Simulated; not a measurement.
The rutherfordium ion Rf4+, configuration [Rn] 5f13 7d1 (not the ground configuration).

Method: scalar-relativistic Kohn-Sham, LDA (Slater exchange, Perdew-Wang correlation), spin-polarised, spherical densities, point nucleus; open shells are filled with parallel spins first (spin-orbit coupling, left out, can overturn this in heavy ions); computed with a radial shooting solver on a logarithmic mesh with Libxc functionals.

Energy parts (eV):
total: -1047689.02
kinetic: 1321436.27
electron-nucleus: -2730167.15
Hartree: 376643.67
exchange-correlation: -15601.81

Orbitals (lengths in bohr, moments of r in powers of bohr; r(90%) holds 90 % of the orbital's charge):
1s up: occ. 1; eigenvalue (eV) -158253.6; <r> 0.01119; r(90%) 0.0211; <r^4> 9.752e-08
1s down: occ. 1; eigenvalue (eV) -158253.6; <r> 0.01119; r(90%) 0.0211; <r^4> 9.752e-08
2s up: occ. 1; eigenvalue (eV) -31140.98; <r> 0.04699; r(90%) 0.0740; <r^4> 0.00001250
2s down: occ. 1; eigenvalue (eV) -31140.96; <r> 0.04699; r(90%) 0.0740; <r^4> 0.00001250
2p up: occ. 3; eigenvalue (eV) -24456.24; <r> 0.04578; r(90%) 0.0752; <r^4> 0.00001339
2p down: occ. 3; eigenvalue (eV) -24456.22; <r> 0.04578; r(90%) 0.0752; <r^4> 0.00001339
3s up: occ. 1; eigenvalue (eV) -8196.865; <r> 0.1219; r(90%) 0.180; <r^4> 0.0004415
3s down: occ. 1; eigenvalue (eV) -8196.681; <r> 0.1219; r(90%) 0.180; <r^4> 0.0004414
3p up: occ. 3; eigenvalue (eV) -6393.928; <r> 0.1295; r(90%) 0.194; <r^4> 0.0005956
3p down: occ. 3; eigenvalue (eV) -6393.731; <r> 0.1295; r(90%) 0.194; <r^4> 0.0005956
3d up: occ. 5; eigenvalue (eV) -5141.584; <r> 0.1187; r(90%) 0.184; <r^4> 0.0004701
3d down: occ. 5; eigenvalue (eV) -5141.418; <r> 0.1187; r(90%) 0.184; <r^4> 0.0004700
4s up: occ. 1; eigenvalue (eV) -2271.492; <r> 0.2611; r(90%) 0.373; <r^4> 0.008434
4s down: occ. 1; eigenvalue (eV) -2271.351; <r> 0.2611; r(90%) 0.373; <r^4> 0.008434
4p up: occ. 3; eigenvalue (eV) -1687.031; <r> 0.2878; r(90%) 0.415; <r^4> 0.01278
4p down: occ. 3; eigenvalue (eV) -1686.901; <r> 0.2878; r(90%) 0.415; <r^4> 0.01278
4d up: occ. 5; eigenvalue (eV) -1210.066; <r> 0.2971; r(90%) 0.438; <r^4> 0.01560
4d down: occ. 5; eigenvalue (eV) -1209.921; <r> 0.2971; r(90%) 0.438; <r^4> 0.01559
4f up: occ. 7; eigenvalue (eV) -740.0492; <r> 0.2851; r(90%) 0.436; <r^4> 0.01513
4f down: occ. 7; eigenvalue (eV) -739.8534; <r> 0.2851; r(90%) 0.436; <r^4> 0.01513
5s up: occ. 1; eigenvalue (eV) -579.1036; <r> 0.5236; r(90%) 0.737; <r^4> 0.1308
5s down: occ. 1; eigenvalue (eV) -578.5721; <r> 0.5235; r(90%) 0.737; <r^4> 0.1307
5p up: occ. 3; eigenvalue (eV) -388.7925; <r> 0.5991; r(90%) 0.850; <r^4> 0.2299
5p down: occ. 3; eigenvalue (eV) -388.1551; <r> 0.5989; r(90%) 0.850; <r^4> 0.2297
5d up: occ. 5; eigenvalue (eV) -221.6081; <r> 0.6862; r(90%) 0.994; <r^4> 0.4250
5d down: occ. 5; eigenvalue (eV) -220.9171; <r> 0.6861; r(90%) 0.994; <r^4> 0.4250
5f up: occ. 7; eigenvalue (eV) -68.5372; <r> 0.9066; r(90%) 1.40; <r^4> 1.722
5f down: occ. 6; eigenvalue (eV) -67.8707; <r> 0.9079; r(90%) 1.41; <r^4> 1.738
6s up: occ. 1; eigenvalue (eV) -127.7618; <r> 1.119; r(90%) 1.58; <r^4> 2.754
6s down: occ. 1; eigenvalue (eV) -127.1898; <r> 1.120; r(90%) 1.58; <r^4> 2.766
6p up: occ. 3; eigenvalue (eV) -81.0497; <r> 1.388; r(90%) 1.98; <r^4> 6.685
6p down: occ. 3; eigenvalue (eV) -80.6141; <r> 1.390; r(90%) 1.98; <r^4> 6.717
7d up: occ. 1; eigenvalue (eV) -20.3799; <r> 4.135; r(90%) 5.77; <r^4> 488.9
7d down: occ. 0; eigenvalue (eV) -19.3706; <r> 4.179; r(90%) 5.86; <r^4> 517.3

The highest occupied level is 7d up at -20.380 eV. The density falls to 0.001 e/bohr^3 at r = 4.77 bohr. Summed over all electrons, <r^2> = 59.12 bohr^2, which gives a Langevin (diamagnetic) susceptibility term of -46.8 x 10^-6 cm^3/mol.

The run behind this took 0.4 s (wall time) on one thread (processor not recorded).
